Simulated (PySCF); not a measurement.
**²⁹Si shieldings along a series**

GIAO PBE0/pcSseg-1 on GFN2-xTB geometries (PySCF, gas phase, non-relativistic):

```tsv
SMILES	IAO charge (e) of Si	σ(Si) (ppm)
C#C[C@@H]1C[C@]1([SiH3])C=O	0.614	413.8
O=C[C@@]1([SiH3])C[C@H]1CO	0.613	411.8
CC(C)O[C@@H]1C[C@]1([SiH3])C=O	0.614	415.0
CC#C[C@@H]1C[C@]1([SiH3])C=O	0.613	414.0
O=C[C@@]1([SiH3])C[C@H]1S(=O)(=O)O	0.628	407.5
O=CC1([SiH3])CC1	0.612	413.5
O=C[C@@]1([SiH3])C[C@H]1C(Cl)(Cl)Cl	0.627	404.7
CCO[C@@H]1C[C@]1([SiH3])C=O	0.614	415.0
COC[C@@H]1C[C@]1([SiH3])C=O	0.613	411.9
C=C(C)[C@@H]1C[C@@]1([SiH3])C=O	0.586	421.8
```

(1) Fit σ(Si) as a line in the IAO charge of Si. How well does it hold?

(2) A further member, `CCC[C@@H]1C[C@@]1([SiH3])C=O`, has x = 0.598. What does the line predict, and what does the calculation give?

Answers

(1) σ = 642.6 − 374.5 x, with x in e; correlation -0.92, rms deviation 1.7 ppm, largest 3.1 ppm at `O=C[C@@]1([SiH3])C[C@H]1C(Cl)(Cl)Cl`. A charge says how many electrons sit at the atom, not how easily they circulate, so such a line holds only within like compounds.

(2) The line gives 418.6 ppm; the calculation 422.6 ppm, a difference of 4.0 ppm, outside the usual scatter of the fit.

Run times: 11 timed runs behind this (PBE0/pcSseg-1 NMR shielding; inputs of 14 to 24 atoms) took 18 s to 1.7 min of wall time each (median 50 s), on one thread of Arm Neoverse N1 or Arm Neoverse V2. The hosts were shared, so the times are rough.
